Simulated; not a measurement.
Polarisability of the thorium ion Th+, [Rn] 6d1 7s2, at imaginary frequency. Method: scalar-relativistic Kohn-Sham, exchange-only LDA, spin-polarised, spherical densities, finite nucleus; open shells are filled with parallel spins first (spin-orbit coupling, left out, can overturn this in heavy ions); Fermi nuclear charge, rms radius 5.7848 fm; computed with a radial shooting solver on a logarithmic mesh with Libxc functionals. Response by self-consistent Sternheimer equations with the Hartree and adiabatic exchange-only LDA kernel, the relativistic mass of each level held fixed and spin-orbit coupling left out.

w (hartree),alpha1(iw) (bohr^3)
0.00266,85.96
0.0143,85.52
0.0360,83.14
0.0697,76.29
0.118,63.53
0.186,47.33
0.280,32.40
0.413,21.28
0.605,13.74
0.892,8.646
1.35,5.129
2.12,2.779
3.59,1.320
6.94,0.4876
17.5,0.1105

Static values: alpha1 = 85.97 bohr^3 (12.74 angstrom^3; uncoupled 144.6). C6 = 1233, triple-dipole C9 = 74150 atomic units. One-pole (London) frequency 4 C6 / (3 alpha1^2) = 0.222 hartree, against 0.326 for minus the highest occupied eigenvalue.

The calculation behind this needed 6.4 s of wall time on one thread (processor not recorded).
